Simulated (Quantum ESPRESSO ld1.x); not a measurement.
ld1.x (Quantum ESPRESSO 7.5) input

```
 &input
    atom='Au',
    iswitch=1,
    rel=2,
    dft='PBE',
    config='[Kr] 4d10 4f8',
    rel_dist='energy',
    verbosity='high',
    lsmall=.true.,
    prefix='ld1',
    max_out_wfc=37,
    file_charge='ld1.rho',
 /
```

Command: `OMP_NUM_THREADS=1 ld1.x < ld1.in > ld1.out`

Output (excerpt):

```
     Program LD1 v.7.5 starts

     --------------------------- All-electron run ----------------------------

     dirac relativistic calculation

     atomic number is 79.00
     dft =PBE   lsd =0 sic =0 latt =0  beta=0.20 tr2=1.0E-14
     Exchange-correlation= PBE
                           (   1   4   3   4   0   0   0)
     mesh =2123 r(mesh) = 100.13829 a.u. xmin = -8.00 dx = 0.00800
     1 Ry =  13.60569312 eV, c = 137.03599908

     n l j   nl                  e(Ry)          e(Ha)          e(eV)
     Spin orbit split results
     1 0 0.5 1S 1( 2.00)   -5984.445731307   -2992.222865653 -81422.5321314
     2 0 0.5 2S 1( 2.00)   -1101.155626115    -550.577813058 -14981.9855296
     2 1 0.5 2P 1( 2.00)   -1058.100154557    -529.050077279 -14396.1859963
     2 1 1.5 2P 1( 4.00)    -923.142293723    -461.571146861 -12559.9907572
     3 0 0.5 3S 1( 2.00)    -302.361974539    -151.180987269  -4113.8442376
     3 1 0.5 3P 1( 2.00)    -283.081119348    -141.540559674  -3851.5148388
     3 1 1.5 3P 1( 4.00)    -253.193055292    -126.596527646  -3444.8670112
     4 0 0.5 4S 1( 2.00)    -106.246021785     -53.123010892  -1445.5507679
     4 1 0.5 4P 1( 2.00)     -97.955896219     -48.977948110  -1332.7578635
     4 1 1.5 4P 1( 4.00)     -90.213464629     -45.106732314  -1227.4167153
     3 2 1.5 3D 1( 4.00)    -221.305812452    -110.652906226  -3011.0189706
     3 2 2.5 3D 1( 6.00)    -214.882215235    -107.441107617  -2923.6214781
     4 2 1.5 4D 1( 4.00)     -76.643216929     -38.321608464  -1042.7840895
     4 2 2.5 4D 1( 6.00)     -75.122006878     -37.561003439  -1022.0869724
     4 3 2.5 4F 1( 6.00)     -57.806913283     -28.903456642   -786.5031225
     4 3 3.5 4F 1( 2.00)     -57.431919792     -28.715959896   -781.4010762
     Averaged results
     1 0     1S 1( 2.00)   -5984.445731307   -2992.222865653 -81422.5321314
     2 0     2S 1( 2.00)   -1101.155626115    -550.577813058 -14981.9855296
     2 1     2P 1( 6.00)    -968.128247334    -484.064123667 -13172.0558369
     3 0     3S 1( 2.00)    -302.361974539    -151.180987269  -4113.8442376
     3 1     3P 1( 6.00)    -263.155743311    -131.577871655  -3580.4162870
     4 0     4S 1( 2.00)    -106.246021785     -53.123010892  -1445.5507679
     4 1     4P 1( 6.00)     -92.794275159     -46.397137579  -1262.5304314
     3 2     3D 1(10.00)    -217.451654122    -108.725827061  -2958.5804751
     4 2     4D 1(10.00)     -75.730490898     -37.865245449  -1030.3658192
     4 3     4F 1( 8.00)     -57.592631288     -28.796315644   -783.5876675

     final scf error:  8.3E-15 reached in  33 iterations

     Etot =  -37541.796692 Ry,  -18770.898346 Ha, -510782.165076 eV

     Ekin =   43222.199037 Ry,   21611.099518 Ha,  588067.976195 eV
     Encl =  -91514.326512 Ry,  -45757.163256 Ha,-1245115.842883 eV
     Eh   =   11421.865090 Ry,    5710.932545 Ha,  155402.391308 eV
     Exc  =    -671.534306 Ry,    -335.767153 Ha,   -9136.689696 eV
```

Run on one thread of a shared host, so times are rough (Intel(R) Xeon(R) Processor @ 2.60GHz): 0.66 s of CPU time, 0.7 s wall, 33 iterations on 2123 mesh points.
